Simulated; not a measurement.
A set of 12 reactions (ligand exchange), with CCSD(T)/CBS values in kJ/mol:

```json
{"reaction": "`BBBr` + CH₃NH₂ → `CNBBr` + BH₃", "ΔE": "-152.1"}
{"reaction": "`FC(F)=N[SiH3]` + `BO` → `BO[SiH3]` + `N=C(F)F`", "ΔE": "-31.6"}
{"reaction": "`C=CSC[SiH3]` + `[OH][GaH][SH]` → `[SiH3][O][GaH][SH]` + `C=CSC`", "ΔE": "-108.3"}
{"reaction": "`C[N](C)[SnH2][OH]` + CH₃OH → `C[O][SnH2][OH]` + `CNC`", "ΔE": "-20.9"}
{"reaction": "`[OH][GeH]([F])[SiH2]Cl` + `[SH][GeH2][Cl]` → `Cl[SiH2][S][GeH2][Cl]` + `[OH][GeH2][F]`", "ΔE": "-62.5"}
{"reaction": "`C=[CH][AlH][Cl]` + NH₃ → `C=[CH][AlH][NH2]` + HCl", "ΔE": "78.4"}
{"reaction": "`O[Si]F` + H–F → `F[Si]F` + H₂O", "ΔE": "-33.4"}
{"reaction": "`CB(C)[SiH2]Cl` + HCl → `CB(C)Cl` + `[SiH3]Cl`", "ΔE": "-118.4"}
{"reaction": "`OC[B](Cl)[GeH3]` + `CBS` → `CB[S][GeH3]` + `OCBCl`", "ΔE": "-51.9"}
{"reaction": "`[OH][GaH][SH]` + H₂Se → `[OH][GaH][SeH]` + H₂S", "ΔE": "-13.5"}
{"reaction": "`[SiH3]B1CN1` + `N=C=C(O)F` → `OC(F)=C=N[SiH3]` + `B1CN1`", "ΔE": "-49.6"}
{"reaction": "`N[SiH2]C=S` + `OBF` → `N[SiH2]OBF` + `C=S`", "ΔE": "-101.9"}
```

Computed with an electronic-structure code on PBE0-D4/def2-TZVP structures; ΔE is electronic, products minus reactants. CCSD(T)/CBS is the MP2 limit (def2-TZVPP, def2-QZVPP) plus CCSD(T) − MP2 in def2-TZVPP, frozen cores. Small cases extrapolate CCSD(T) itself. Functionals use def2-TZVPP. B3LYP here is the variant with VWN-RPA as its local correlation; programs differ in this. def2 core potentials past Kr. For Br, Ga, Ge, Se, Sn outer-core shells are correlated without core-valence functions, which leaves a few kJ/mol of doubt a bond. Scalar relativity is left out up to krypton. Each species was taken in one conformer, which may not be the lowest.

(1) Give the mean, mean absolute and largest difference (level minus CCSD(T)/CBS, kJ/mol) for: r2SCAN-D4, ωB97M-V, B2PLYP, PBE, r2SCAN, B3LYP, HF/def2-TZVPP, CCSD/def2-TZVPP, CCSD(T)/def2-TZVPP, HF/def2-QZVPP, MP2/def2-QZVPP, SCS-MP2/def2-QZVPP, MP2/CBS(def2), CCSD/CBS(def2). (An estimate is asked.)

The largest T1 diagnostic in the set is 0.016, for `C=S` (customary mark 0.02).

CCSD(T)/CBS is a level of theory with its own doubt, and the functionals carry their triple-zeta basis error, so these figures describe this set and don't rank the functionals.

Answers

(1) The program gave:
```tsv
level	mean	mean absolute	largest
r2SCAN-D4	1.5	2.9	-5.9
ωB97M-V	-0.8	1.8	-3.8
B2PLYP	-2.6	3.7	-6.9
PBE	6.8	8.0	17.0
r2SCAN	1.3	3.2	-7.2
B3LYP	-1.3	4.6	14.2
HF/def2-TZVPP	-10.3	11.7	-27.1
CCSD/def2-TZVPP	-1.3	2.0	-5.4
CCSD(T)/def2-TZVPP	-0.2	1.5	-3.0
HF/def2-QZVPP	-11.2	12.4	-28.8
MP2/def2-QZVPP	-3.2	4.7	-10.4
SCS-MP2/def2-QZVPP	-4.5	4.6	-10.7
MP2/CBS(def2)	-2.8	4.8	-11.0
CCSD/CBS(def2)	-1.1	1.5	-3.7
```

Wall-clock times of runs on species here (2 to 14 atoms): PBE0-D4/def2-TZVPP single point (46 runs), 0.15 to 15 s each on 2 to 4 threads, plus one NVIDIA H100 GPU for 2 of the runs; wB97M-V/def2-TZVPP single point (46 runs), 0.55 to 18 s each on 2 to 4 threads, plus one NVIDIA H100 GPU for 2 of the runs; PBE0-D4/def2-TZVP relaxation (46 runs), 0.6 s to 2.7 min each on 2 to 4 threads, plus one NVIDIA H100 GPU for 4 of the runs; PBE0-D4/def2-TZVP vibrational analysis (36 runs), 0.8 s to 3 min each on 2 to 4 threads, plus one NVIDIA H100 GPU for one of the runs. They ran on various AMD EPYC, Arm Neoverse and Intel Xeon processors (where recorded). Some hosts and some GPUs were shared, so the times are rough. The program was a development build.
